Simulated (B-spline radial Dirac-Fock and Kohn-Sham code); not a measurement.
**Diagram lines of Pa⁴⁺**

System: the Pa⁴⁺ ion, [Rn] 5f1.

Input file task.json (cfg lists n, l and occupation; rrms is the nuclear radius in fm):

```json
{"items": [{
  "Z": 91,
  "q": 4,
  "cfg": [[1, 0, 2], [2, 0, 2], [2, 1, 6], [3, 0, 2], [3, 1, 6], [3, 2, 10], [4, 0, 2], [4, 1, 6], [4, 2, 10], [4, 3, 14], [5, 0, 2], [5, 1, 6], [5, 2, 10], [5, 3, 1], [6, 0, 2], [6, 1, 6]],
  "A": 231,
  "rrms": 5.6995,
  "do": ["binding"]
}]}
```

Command: `python xray_run.py task.json out`

Method: Dirac-Fock (average of configuration) total-energy differences with a finite nucleus, the Breit interaction including its frequency dependence, and self-energy and vacuum-polarisation corrections. Computed with a radial finite-basis atomic code. A line energy is the difference of two single-hole energies; the list is a selection of electric-dipole transitions between resolved j subshells. The model has no electron correlation.

| line | energy (keV) | wavelength (Å) |
| --- | --- | --- |
| Kβ2' (K-N3) | 111.581 | 0.11112 |
| Kβ2'' (K-N2) | 111.364 | 0.11133 |
| Kβ1 (K-M3) | 108.412 | 0.11436 |
| Kβ3 (K-M2) | 107.582 | 0.11525 |
| Kα1 (K-L3) | 95.863 | 0.12934 |
| Kα2 (K-L2) | 92.280 | 0.13436 |
| Lγ4 (L1-O3) | 20.917 | 0.59275 |
| Lγ6 (L2-O4) | 20.214 | 0.61336 |
| Lγ3 (L1-N3) | 20.102 | 0.61678 |
| Lγ2 (L1-N2) | 19.885 | 0.62351 |
| Lγ1 (L2-N4) | 19.561 | 0.63382 |
| Lγ5 (L2-N1) | 18.921 | 0.65527 |
| Lβ3 (L1-M3) | 16.933 | 0.73220 |
| Lβ1 (L2-M4) | 16.702 | 0.74231 |
| Lβ5 (L3-O5) | 16.639 | 0.74515 |
| Lβ7 (L3-O1) | 16.418 | 0.75517 |
| Lβ4 (L1-M2) | 16.103 | 0.76995 |
| Lβ2 (L3-N5) | 16.019 | 0.77399 |
| Lβ15 (L3-N4) | 15.979 | 0.77593 |
| Lβ6 (L3-N1) | 15.339 | 0.80832 |
| Lη (L2-M1) | 14.941 | 0.82985 |
| Lα1 (L3-M5) | 13.287 | 0.93313 |
| Lα2 (L3-M4) | 13.120 | 0.94501 |
| Lℓ (L3-M1) | 11.358 | 1.0916 |
| Mγ (M3-N5) | 3.4693 | 3.5738 |
| Mβ (M4-N6) | 3.2430 | 3.8231 |
| Mα1 (M5-N7) | 3.0858 | 4.0179 |
| Mα2 (M5-N6) | 3.0759 | 4.0308 |
| Mζ1 (M5-N3) | 2.4313 | 5.0995 |
| Mζ2 (M4-N2) | 2.3813 | 5.2066 |
